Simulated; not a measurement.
The numbers below are computed, except where a source is named.
Neutral bohrium, 107 electrons, occupied as [Rn] 5f14 6d5 7s2.

Level of theory: scalar-relativistic Kohn-Sham, PBE, spin-polarised, spherical densities, finite nucleus; open shells are filled with parallel spins first (spin-orbit coupling, left out, can overturn this in heavy ions); Fermi nuclear charge, rms radius 5.97 fm (estimated from 0.836 A^(1/3) + 0.57 fm) (a radial shooting solver on a logarithmic mesh with Libxc functionals).

Energy parts (eV):
total: -1128726.29
kinetic: 1439558.93
electron-nucleus: -2959572.41
Hartree: 408303.09
exchange-correlation: -17015.90

Orbitals (lengths in bohr, moments of r in powers of bohr):
| orbital | occ. | eigenvalue (eV) | <1/r> |
|---|---|---|---|
| 1s down | 1 | -169863.6 | 166.8 |
| 1s up | 1 | -169863.6 | 166.8 |
| 2s up | 1 | -33816.34 | 39.42 |
| 2s down | 1 | -33816.23 | 39.42 |
| 2p up | 3 | -26210.32 | 29.47 |
| 2p down | 3 | -26210.22 | 29.47 |
| 3s up | 1 | -8939.430 | 14.21 |
| 3s down | 1 | -8939.398 | 14.21 |
| 3p up | 3 | -6894.723 | 11.50 |
| 3p down | 3 | -6894.690 | 11.50 |
| 3d up | 5 | -5527.905 | 10.43 |
| 3d down | 5 | -5527.835 | 10.43 |
| 4s up | 1 | -2479.978 | 6.228 |
| 4s down | 1 | -2479.895 | 6.228 |
| 4p up | 3 | -1816.837 | 5.191 |
| 4p down | 3 | -1816.763 | 5.191 |
| 4d up | 5 | -1296.027 | 4.662 |
| 4d down | 5 | -1295.937 | 4.662 |
| 4f up | 7 | -793.9972 | 4.313 |
| 4f down | 7 | -793.9123 | 4.313 |
| 5s up | 1 | -607.4604 | 2.926 |
| 5s down | 1 | -607.2522 | 2.926 |
| 5p up | 3 | -390.1544 | 2.433 |
| 5p down | 3 | -389.9793 | 2.433 |
| 5d up | 5 | -205.2504 | 2.063 |
| 5d down | 5 | -205.0828 | 2.063 |
| 6s up | 1 | -97.5112 | 1.277 |
| 6s down | 1 | -96.5075 | 1.286 |
| 6p up | 3 | -44.2567 | 0.9730 |
| 6p down | 3 | -42.2472 | 0.9857 |
| 5f up | 7 | -35.9995 | 1.571 |
| 5f down | 7 | -35.5152 | 1.580 |
| 7s up | 1 | -8.0040 | 0.4468 |
| 7s down | 1 | -5.8248 | 0.4200 |
| 6d up | 5 | -5.2973 | 0.5951 |
| 6d down | 0 | -2.6797 | 0.5728 |

The highest occupied level is 6d up at -5.297 eV. The density falls to 0.001 e/bohr^3 at r = 4.69 bohr. Summed over all electrons, <r^2> = 83.96 bohr^2, which gives a Langevin (diamagnetic) susceptibility term of -66.5 x 10^-6 cm^3/mol.

Cost: the run behind this took 0.37 s on one thread (processor not recorded).
